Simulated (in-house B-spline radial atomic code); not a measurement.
Ionisation energies with and without relativity, with size and susceptibility from the Dirac run. Dirac energy differences include first-order Breit, QED and recoil terms. NIST's values go from ground level to ground level; the uncertainty of those that are theory runs from under 0.1 % in few-electron ions to several per cent in heavy many-electron ones. Computed with a radial B-spline atomic code at the basis-set limit: non-relativistic Hartree-Fock and Dirac-Hartree-Fock, averages of the configuration (point nuclei without relativity, finite nuclei with it).

| ion | configuration | configuration after | ionisation non-relativistic (eV) | ionisation Dirac Breit and QED (eV) | tabulated value (eV) | radius at density 0.001 (bohr) | diamagnetic susceptibility (10⁻⁶ cm³/mol) |
| --- | --- | --- | --- | --- | --- | --- | --- |
| Fe+ | [Ar] 3d6 4s1 | [Ar] 3d6 | 14.744 | 14.904 | 16.19921 | 3.912 | -20.255 |
| Ga+ | [Ar] 3d10 4s2 | [Ar] 3d10 4s1 | 18.460 | 18.753 | 20.51514 | 3.826 | -19.706 |
| Ru+ | [Kr] 4d7 | [Kr] 4d6 | 16.487 | 16.173 | 16.76 | 3.762 | -29.274 |
| Nd+ | [Xe] 4f4 6s1 | [Xe] 4f4 | ? | ? | ? | ? | ? |
| Ac+ | [Rn] 7s2 | [Rn] 7s1 | ? | ? | ? | ? | ? |
| No+ | [Rn] 5f14 7s1 | [Rn] 5f14 | 9.819 | 11.830 | 12.93 | 4.362 | -52.055 |

Question: Fill in the row of Nd+.

Answer: ionisation non-relativistic (eV): 9.557; ionisation Dirac Breit and QED (eV): 9.984; tabulated value (eV): 10.783; radius at density 0.001 (bohr): 4.637; diamagnetic susceptibility (10⁻⁶ cm³/mol): -49.407.

Question: Fill in the row of Ac+.

Answer: ionisation non-relativistic (eV): 9.565; ionisation Dirac Breit and QED (eV): 10.542; tabulated value (eV): 11.75; radius at density 0.001 (bohr): 5.243; diamagnetic susceptibility (10⁻⁶ cm³/mol): -72.046.

Timing: 24 timed runs behind this took 0.05 to 2.3 s of wall time each (median 0.52 s), on one thread (processor not recorded).
